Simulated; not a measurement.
Reaction (cleavage of the B–Ge bond): `[BH2][GeH2][SiH2][SiH3]` + `C=C(O)[SiH3]` → `BOC(=C)[SiH3]` + `[SiH3][SiH2][GeH3]`

Isolated molecules relaxed with PBE0-D4/def2-TZVP; ΔE leaves out vibrations. CBS: MP2 limit from def2 TZ/QZ plus the TZ coupled-cluster correction, frozen cores. DFT in def2-TZVPP. B3LYP here is the variant with VWN-RPA as its local correlation; programs differ in this. For Ge outer-core shells are correlated without core-valence functions, which leaves a few kJ/mol of doubt a bond. Scalar relativity is left out up to krypton. Each species was taken in one conformer, which may not be the lowest.

| level | ΔE (kJ/mol) | difference from CCSD(T)/CBS |
| --- | --- | --- |
| r2SCAN-D4 | -145.3 | -0.1 |
| PBE0-D4 | -142.3 | 2.9 |
| B3LYP-D4 | -151.7 | -6.5 |
| ωB97X-V | -149.0 | -3.8 |
| ωB97M-V | -152.0 | -6.8 |
| B2PLYP | -152.5 | -7.3 |
| r2SCAN | -145.3 | -0.1 |
| PBE0 | -142.3 | 2.9 |
| HF/def2-TZVPP | -157.7 | -12.5 |
| MP2/def2-TZVPP | -150.3 | -5.1 |
| SCS-MP2/def2-TZVPP | -152.3 | -7.1 |
| HF/def2-QZVPP | -159.0 | -13.8 |
| MP2/def2-QZVPP | -148.6 | -3.4 |
| SCS-MP2/def2-QZVPP | -151.1 | -5.9 |
| HF/CBS(def2) | -159.2 | -14.0 |
| CCSD/CBS(def2) | -145.1 | 0.1 |
| CCSD(T)/CBS | -145.2 | 0 |

Largest T1 diagnostic among the species: 0.014.

In def2-TZVPP, CCSD(T) changes the Hartree–Fock value by +8.9 kJ/mol (the triples alone add −0.0 kJ/mol) and MP2 changes it by +7.4 kJ/mol.

CCSD(T)/CBS has its own doubt, a few kJ/mol and more with outer-core shells, so smaller differences from it don't rank the levels.

Wall times of runs on species here (10 to 13 atoms): PBE0-D4/def2-TZVPP single point (4 runs), 2.8 to 4.8 s each; wB97X-V/def2-TZVPP single point (4 runs), 6.5 to 12 s each; MP2/def2-QZVPP single point (4 runs), 19 to 35 s each; PBE0-D4/def2-TZVP vibrational analysis (2 runs), 1.8 to 2.1 min each. They ran on 2 to 4 threads of various AMD EPYC and Arm Neoverse processors. The hosts were shared, so the times are rough. The program was a development build.
